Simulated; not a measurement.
Reactions of CH₅ClFNSi, SMILES `N[SiH](F)CCl`.

Isolated molecules relaxed with PBE0-D4/def2-TZVP; ΔE leaves out vibrations. CBS: MP2 limit from def2 TZ/QZ plus the TZ coupled-cluster correction, frozen cores. This one scheme is used for every species. Triplets are unrestricted, without spin–orbit coupling. One conformer a species, not always the lowest.

Question: Order these by ΔE at CCSD(T)/CBS, lowest first. (An estimate is asked.)
A. `N[SiH](F)CCl` + CH₄ → `C[SiH](F)CCl` + NH₃
B. `N[SiH](F)CCl` → `[CH2]` (triplet) + `N[SiH](F)Cl`
C. `N[SiH](F)CCl` + `C=O` → `N[SiH](C=O)CCl` + H–F
D. `N[SiH](F)CCl` + dimethylamine → `CN(C)[SiH](N)F` + `CCl`
E. `N[SiH](F)CCl` → `FCN[SiH2]Cl`
F. `N[SiH](F)CCl` + `C=C[SiH3]` → `C=C([SiH3])CCl` + `N[SiH2]F`
G. `N[SiH](F)CCl` + `COB([SiH3])Cl` → `N[SiH]([SiH3])CCl` + `COB(F)Cl`
H. `N[SiH](F)CCl` + `BC(C)C` → `B[SiH](N)F` + `CC(C)CCl`

Answer: D (-0.82 eV), G (+0.13 eV), F (+0.25 eV), H (+0.43 eV), A (+0.67 eV), E (+1.15 eV), C (+1.69 eV), B (+3.10 eV).

Largest T1 diagnostic: 0.015, for `C=O`.

Wall-clock times of runs on species here: PBE0-D4/def2-TZVP vibrational analysis (15 runs), 1.2 s to 5.3 min each. They ran on 2 to 4 threads of various AMD EPYC and Intel Xeon processors (where recorded). Some shared hosts; development build.
